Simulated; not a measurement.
Stretching the Ge1–H3 bond in BrGeH3 (SMILES [GeH3][Br]) (multiplicity 1 held, fragments rigid). Energies count from the point at 1.533 Å.
Geometry at that point (charge 0, multiplicity 1):
```xyz
5

Ge    -1.14560     0.04679     0.00463
Br     1.18424    -0.04837    -0.00479
H     -1.53994     1.48382    -0.35410
H     -1.60696    -0.33232     1.41625
H     -1.64237    -0.95589    -1.04279
```

R- and RO- levels are restricted; in cc, def2 and unpolarised 6-31G sets they are followed outwards from rest. Active spaces are followed from a long bond inwards. Levels need not reach the same state.

Frozen-core correlation. Filled d and f shells under p-block atoms count as core.

Programs: an electronic-structure code. Values without a source in brackets are computed.

R-PBE/cc-pVTZ gives 4.751 eV for the energy at R = 4.905 Å.

**Question.** Where do these levels fall relative to PBE: R-r2SCAN/cc-pVTZ, R-wB97X-V/cc-pVTZ, R-MP2/cc-pVTZ, R-CCSD(T)/cc-pVTZ, SC-NEVPT2 on CASSCF(2,2)/cc-pVTZ, FIC-MRCISD+Q on CASSCF(2,2)/cc-pVTZ.

**Answer.** R-r2SCAN/cc-pVTZ 0.420; R-wB97X-V/cc-pVTZ 1.902; R-MP2/cc-pVTZ 0.257; R-CCSD(T)/cc-pVTZ -1.409; SC-NEVPT2 on CASSCF(2,2)/cc-pVTZ -1.136; FIC-MRCISD+Q on CASSCF(2,2)/cc-pVTZ -0.983 eV. 3 of 6 lie above PBE; the widest gap is to R-wB97X-V/cc-pVTZ. Restricted CCSD(T) breaks down on a bond stretched this far, where its curve tends to turn over, so its value below both multireference levels is a failure of the method and not the bond's true energy.

Doubts at one or more of the structures used: a restricted determinant that unrestricted orbitals would lower (R-PBE/cc-pVTZ, R-r2SCAN/cc-pVTZ, R-wB97X-V/cc-pVTZ, R-MP2/cc-pVTZ, R-CCSD(T)/cc-pVTZ); other coupled-cluster roots lie near (R-CCSD(T)/cc-pVTZ); T1 above 0.05 (R-CCSD(T)/cc-pVTZ).
